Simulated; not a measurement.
PBE against PBE0 for [ZrI3]+, multiplicity 1. Each level is taken at its own relaxed geometries (where no basis is named, def2-TZVP with def2 ECPs; DFT functionals carry a dispersion term only where D3 is named).

The structure compared is the lowest at PBE0 among those that both levels reach and that pass the checks made (modes over 15 cm⁻¹, clear bonding, no singlet with degenerate open orbitals and, where defined, T1 under 0.022 for singlets or 0.03 for open shells and <S²> within 0.1 of the pure value). Its geometry at PBE0:

```xyz
4

Zr    -0.2289     0.3197     0.5263
I     -2.0212    -1.3855    -0.3103
I      0.2946     2.0287    -1.3776
I      1.9554    -0.9628     1.1617
```
Charge +1, spin multiplicity 1.

```tsv
quantity	PBE	PBE0	PBE − PBE0
mean I–Zr bond (Å)	2.630	2.611	+0.018
highest mode (cm⁻¹)	276	290	-14
harmonic zero-point energy (kcal/mol)	1.34	1.38	-0.05
```

The ab initio and DFT runs are restricted. Only some starts were tried; other isomers or loose complexes may lie lower. Modes are matched by rank, not by symmetry. 

PBE0 is itself an approximate functional, so these are differences between two approximations. Differences are taken before rounding.
Like structures have the same bonds, angles within 12° and torsions within 30°; open shells and d-metal species must also agree within 0.045 Å and 12 % in the top mode, and such a diatomic may not be both longer by over 0.015 Å and stiffer by over 3 % at one level, to screen out the grossest mismatches of electronic state.
Bonds are judged by distance (1.2 times the sum of covalent radii, 1.32 for bridging hydrogen, 1.5 where pieces are held stiffly; atoms across a flat four-ring of two O, N, S or halogen bridges, and doubly bridged s-block atoms, are not joined).
